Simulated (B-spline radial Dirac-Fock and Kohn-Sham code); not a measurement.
# Subshell photoionisation cross sections of No against photon energy

System: neutral nobelium, configuration [Rn] 5f14 7s2.

Method: independent-particle photoionisation in a Dirac-Hartree-Slater potential with a Latter tail, all multipoles, thresholds from Dirac-Fock ΔSCF. Computed with a radial atomic solver. Values are in kb per electron; a dash marks an energy below the computed threshold. Values for outer subshells far above threshold carry numerical ripple of a few per cent.

| hν (eV) | 3s | 3d5/2 | 4f5/2 | 5p1/2 | 6p3/2 |
| --- | --- | --- | --- | --- | --- |
| 40.81 | – | – | – | – | 1400 |
| 60 | – | – | – | – | 364 |
| 80 | – | – | – | – | 147 |
| 100 | – | – | – | – | 79.2 |
| 150 | – | – | – | – | 33.7 |
| 200 | – | – | – | – | 21.3 |
| 300 | – | – | – | – | 12.5 |
| 400 | – | – | – | – | 8.95 |
| 600 | – | – | – | 16.4 | 5.43 |
| 800 | – | – | 233 | 8.61 | 3.74 |
| 1000 | – | – | 198 | 6.33 | 2.75 |
| 1253.6 | – | – | 126 | 5.04 | 1.97 |
| 1486.9 | – | – | 84.6 | 4.29 | 1.51 |
| 2000 | – | – | 38.9 | 3.26 | 0.949 |
| 2984.4 | – | – | 11.9 | 2.13 | 0.496 |
| 4000 | – | – | 4.66 | 1.45 | 0.288 |
| 5414.7 | – | 23.7 | 1.65 | 0.962 | 0.162 |
| 6000 | – | 17.8 | 1.15 | 0.830 | 0.134 |
| 8047.8 | 3.67 | 7.54 | 0.393 | 0.520 | 0.0748 |
| 9251.7 | 3.05 | 4.94 | 0.231 | 0.409 | 0.0556 |
| 12000 | 2.10 | 2.18 | 0.0840 | 0.257 | 0.0314 |
| 15000 | 1.47 | 1.05 | 0.0343 | 0.170 | 0.0190 |
| 17479.3 | 1.14 | 0.632 | 0.0183 | 0.126 | 0.0133 |
| 22162.9 | 0.746 | 0.280 | 0.00679 | 0.0773 | 0.00752 |
| 30000 | 0.420 | 0.0963 | 0.00186 | 0.0401 | 0.00349 |
| 40000 | 0.238 | 0.0340 | 0.000531 | 0.0210 | 0.00164 |
| 59318.2 | 0.104 | 0.00790 | 9.33e-05 | 0.00818 | 0.000555 |
| 80000 | 0.0541 | 0.00257 | 2.48e-05 | 0.00389 | 0.000236 |
| 100000 | 0.0327 | 0.00111 | 9.29e-06 | 0.00221 | 0.000123 |
| 150000 | 0.0128 | 0.000242 | 1.59e-06 | 0.000772 | 3.72e-05 |
| 200000 | 0.00655 | 8.39e-05 | 4.69e-07 | 0.000364 | 1.58e-05 |

At 200000 eV the multipoles beyond E1 give 24.5 % of 3s, 73.3 % of 3d5/2, 86.9 % of 4f5/2, 43.8 % of 5p1/2, 51.0 % of 6p3/2.
